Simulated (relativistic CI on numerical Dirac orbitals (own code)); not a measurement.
## Electric-dipole lines of Md XC

Calculated at this level of theory: Dirac-Coulomb-Breit CI, separate exchange-only KLI orbitals for each configuration, model QED, unscaled Slater integrals (own radial code, finite nucleus).

Configuration list (outside the closed core [Ne]): 3s2, 3s 3p, 3p2, 3s 3d, 3d2, 3p 3d, 3p 4s, 3s 4s, 3d 4s, 3s 4p, 3s 4d, 3s 4f, 3s 5s, 3s 5p, 4s2, 3s 5d, 3s 5f, 3s 5g, 3s 6s, 3s 6p, 3s 6d. Levels of other configurations are missing.

```
λ vac (nm)             Lower             Upper   A (s⁻¹)  log gf  S velocity/length
   0.15216   3s 3d 3D_3 [13]  3s 5f 3F°_4 [70]  3.28e+14    0.01               0.98
   0.16012   3s 3p 3P°_1 [3]   3s 4d 3D_2 [45]  2.97e+14   -0.24               0.98
   0.20039   3s 3p 3P°_2 [5]   3s 4d 3D_3 [46]  4.65e+14    0.29               0.98
   0.20212   3s 3p 1P°_1 [6]   3s 4d 1D_2 [47]  4.15e+14    0.10               0.99
   0.20783      3p2 1D_2 [7]  3s 4f 3F°_3 [49]  3.38e+14    0.19               0.99
   0.20900    3s 3d 3D_1 [9]  3s 4f 3F°_2 [48]  8.35e+14    0.44               0.99
   0.21004   3s 3d 3D_2 [10]  3s 4f 3F°_3 [49]  5.97e+14    0.44               0.99
   0.21940   3s 3d 3D_3 [13]  3s 4f 3F°_4 [50]  9.51e+14    0.79               0.99
   0.22004   3s 3d 1D_2 [14]  3s 4f 1F°_3 [51]  9.03e+14    0.66               0.99
   0.24311   3s 3p 3P°_2 [5]   3s 4s 3S_1 [36]  2.31e+14   -0.21               0.99
   0.45267   3s 4d 3D_2 [45]  3s 5f 3F°_3 [69]  1.59e+14    0.54               1.00
   0.47257   3s 4d 1D_2 [47]  3s 5f 1F°_3 [71]  1.62e+14    0.58               1.00
   0.47264   3s 4d 3D_3 [46]  3s 5f 3F°_4 [70]  1.70e+14    0.71               1.00
   0.48225  3s 4f 3F°_2 [48]   3s 5g 3G_3 [72]  2.65e+14    0.81               1.00
   0.48299  3s 4f 3F°_3 [49]   3s 5g 3G_4 [73]  2.75e+14    0.94               1.00
   0.49090  3s 4f 3F°_4 [50]   3s 5g 3G_5 [74]  2.81e+14    1.05               1.00
   0.49236  3s 4f 1F°_3 [51]   3s 5g 1G_4 [75]  2.72e+14    0.95               1.00
   0.60373   3s 3p 3P°_1 [3]   3s 3d 3D_2 [10]  7.14e+13    0.29               1.01
   0.60409  3p 3d 3F°_2 [11]     3d2 3F_2 [23]  3.27e+13   -0.05               1.00
   0.60618   3s 3p 3P°_0 [2]    3s 3d 3D_1 [9]  2.73e+13   -0.35               1.02
   0.60820   3s 3p 3P°_2 [5]     3p2 3P_2 [17]  4.31e+13    0.08               1.00
   0.60948      3p2 1D_2 [7]  3p 3d 3D°_2 [19]  3.60e+13    0.00               1.01
   0.61018      3p2 3P_0 [4]  3p 3d 3D°_1 [12]  4.27e+13   -0.15               1.03
   0.61052   3s 3d 3D_3 [13]  3p 3d 3D°_3 [27]  2.39e+13   -0.03               0.99
   0.61092  3p 3d 3F°_3 [16]     3d2 1G_4 [31]  2.98e+13    0.18               1.07
   0.61304      3s2 1S_0 [1]   3s 3p 1P°_1 [6]  5.80e+13   -0.01               1.01
   0.62156  3p 3d 3D°_1 [12]     3d2 3F_2 [23]  3.05e+13   -0.05               1.05
   0.62353   3s 3d 3D_3 [13]  3p 3d 3F°_4 [24]  4.06e+13    0.33               1.00
   0.62453   3s 3d 3D_2 [10]  3p 3d 3F°_3 [20]  6.99e+13    0.46               1.02
   0.62526   3s 3p 1P°_1 [6]     3p2 3P_2 [17]  4.20e+13    0.09               1.00
```

Terms are leading LS components. Brackets give the number of a level in order of energy, since labels repeat. The list gives strong lines, with weight on those to low levels. Levels whose partners in the same complex of configurations lie outside the list can be far off, and so can their lines. Rates are taken at the computed energies, electric ones in the length gauge. A velocity-to-length ratio far from 1 marks an uncertain rate.

At this charge energies of transitions that change n are usually good to better than 1 %, and those within a shell (Δn = 0) to a few per cent.

From the table, what is the radiative lifetime of 3s 5f 3F°_4?

The listed rates from this level add up to about 4.98e+14 s⁻¹, 100 % of its decay; with all channels τ = 2.00e-15 s.

LS names give the leading component of a level, which can be under half, so a name can repeat, a term be missing and a line seem to break the LS rules.

Time and hardware: the run behind this took 0.84 s of wall time on one thread (processor not recorded).
